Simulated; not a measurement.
Reactions of CH₇F₂NOSi₂ (`CN([SiH2]O)[SiH](F)F`).

Gas-phase electronic energies from the program, PBE0-D4/def2-TZVP geometries. CBS: MP2 limit from def2 TZ/QZ plus the TZ coupled-cluster correction, frozen cores. This one scheme is used for every species. Functionals use def2-TZVPP. One conformer a species, not always the lowest.

```
                                                                          reaction  B2PLYP (kJ/mol)  ωB97X-V (kJ/mol)  r2SCAN-D4 (kJ/mol)  CCSD(T)/CBS(def2) (kJ/mol)
             `CN([SiH2]O)[SiH](F)F` + `O[SiH3]` → `F[SiH](F)O[SiH3]` + `CN[SiH2]O`              -62               -56                 -56                         -56
     `CN([SiH2]O)[SiH](F)F` + `C[SiH](O)F` → `C[SiH](F)F` + `CN([SiH2]O)[SiH](O)F`                2                 0                  -2                           1
           `CN([SiH2]O)[SiH](F)F` + `N[SiH2]F` → `F[SiH2]N[SiH](F)F` + `CN[SiH2]O`                2                 5                   5                           6
                         `CN([SiH2]O)[SiH](F)F` + H₂S → `F[SiH](F)S` + `CN[SiH2]O`               20                22                  19                          26
         `CN([SiH2]O)[SiH](F)F` + `FC[SiH3]` → `FC[SiH](F)F` + `CN([SiH3])[SiH2]O`               29                30                  31                          30
`CN([SiH2]O)[SiH](F)F` + `FC1C=CC1(F)F` → `CN([SiH2]O)[SiH2]F` + `FC1=CC(F)(F)C1F`              229               221                 222                         237
                     `CN([SiH2]O)[SiH](F)F` + `C=C` → `C=C[SiH](F)F` + `CN[SiH2]O`               72                73                  74                          77
```

Largest T1 diagnostic: 0.012, for `FC1=CC(F)(F)C1F`.

Wall times of runs on species here (3 to 15 atoms): PBE0-D4/def2-TZVPP single point (19 runs), 0.25 to 10 s each on 2 to 8 threads, plus one NVIDIA H100 GPU for 4 of the runs; PBE0-D4/def2-TZVP vibrational analysis (16 runs), 2.9 s to 3.5 min each on 2 to 8 threads, plus one NVIDIA H100 GPU for one of the runs. They ran on various AMD EPYC, Arm Neoverse and Intel Xeon processors (where recorded). Some hosts and some GPUs were shared, so the times are rough. The program was a development build.
